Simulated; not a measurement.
No II, configuration [Rn] 5f14 6d0.5 7p0.5 (fractional occupations, a model configuration).

All-electron calculation, scalar-relativistic Kohn-Sham, r2SCAN, spin-polarised, spherical densities, finite nucleus; open shells are filled with parallel spins first (spin-orbit coupling, left out, can overturn this in heavy ions); meta-GGA in the generalised Kohn-Sham scheme; Fermi nuclear charge, rms radius 5.9 fm (estimated from 0.836 A^(1/3) + 0.57 fm). Program: a radial shooting solver on a logarithmic mesh with Libxc functionals.

Energy parts (eV):
| part | energy |
|---|---|
| total | -994459.20 |
| kinetic | 1229030.99 |
| electron-nucleus | -2572146.48 |
| Hartree | 364207.61 |
| exchange-correlation | -15551.32 |

Orbitals (lengths in bohr, moments of r in powers of bohr; r(90%) holds 90 % of the orbital's charge):
orbital,occ.,eigenvalue (eV),<1/r>,r(90%),<r^2>,<r>
1s up,1,-150102.8,149.8,0.0218,0.0001927,0.01161
1s down,1,-150102.8,149.8,0.0218,0.0001927,0.01161
2s up,1,-29290.39,35.42,0.0765,0.002837,0.04868
2s down,1,-29290.39,35.42,0.0765,0.002837,0.04868
2p up,3,-23314.26,27.63,0.0770,0.002707,0.04691
2p down,3,-23314.25,27.63,0.0770,0.002707,0.04691
3s up,1,-7650.012,12.90,0.186,0.01822,0.1260
3s down,1,-7650.018,12.90,0.186,0.01822,0.1260
3p up,3,-6024.605,10.76,0.199,0.02051,0.1328
3p down,3,-6024.611,10.76,0.199,0.02051,0.1328
3d up,5,-4831.820,9.830,0.188,0.01728,0.1216
3d down,5,-4831.821,9.830,0.188,0.01728,0.1216
4s up,1,-2072.348,5.650,0.386,0.08232,0.2701
4s down,1,-2072.346,5.650,0.386,0.08232,0.2701
4p up,3,-1542.564,4.821,0.426,0.09915,0.2955
4p down,3,-1542.562,4.821,0.426,0.09915,0.2955
4d up,5,-1085.641,4.341,0.450,0.1072,0.3054
4d down,5,-1085.638,4.341,0.450,0.1072,0.3054
4f up,7,-630.2557,3.995,0.451,0.1006,0.2946
4f down,7,-630.2555,3.995,0.451,0.1006,0.2946
5s up,1,-484.8427,2.611,0.771,0.3350,0.5476
5s down,1,-484.8406,2.611,0.771,0.3350,0.5476
5p up,3,-315.1512,2.209,0.883,0.4345,0.6223
5p down,3,-315.1585,2.209,0.883,0.4346,0.6223
5d up,5,-156.9981,1.861,1.04,0.5834,0.7167
5d down,5,-157.0105,1.861,1.04,0.5834,0.7167
5f up,7,-13.4964,1.283,1.70,1.380,1.053
5f down,7,-13.4409,1.287,1.69,1.358,1.047
6s up,1,-72.6539,1.099,1.73,1.644,1.212
6s down,1,-72.5954,1.100,1.73,1.641,1.211
6p up,3,-34.1504,0.8290,2.27,2.740,1.557
6p down,3,-33.9663,0.8318,2.26,2.718,1.551
6d up,0.5,-6.4204,0.4206,5.02,11.60,3.097
6d down,0,-5.6364,0.4404,4.75,10.52,2.951
7p up,0.5,-5.6760,0.2461,7.13,27.18,4.930

The highest occupied level is 7p up at -5.676 eV. Spin moment in Bohr magnetons: 1. Summed over all electrons, <r^2> = 70.93 bohr^2, which gives a Langevin (diamagnetic) susceptibility term of -56.2 x 10^-6 cm^3/mol. The electron density at the nucleus is 1.636e+07 e/bohr^3 (large components only). The spin density at the nucleus is -7.882 e/bohr^3 (1s -0.101, 2s -0.314, 3s 0.547, 4s 0.073, 5s 1.065, 6s -9.153). The density falls to 0.001 e/bohr^3 at r = 4.26 bohr.

The calculation behind this took 0.42 s of wall time on one thread (processor not recorded).
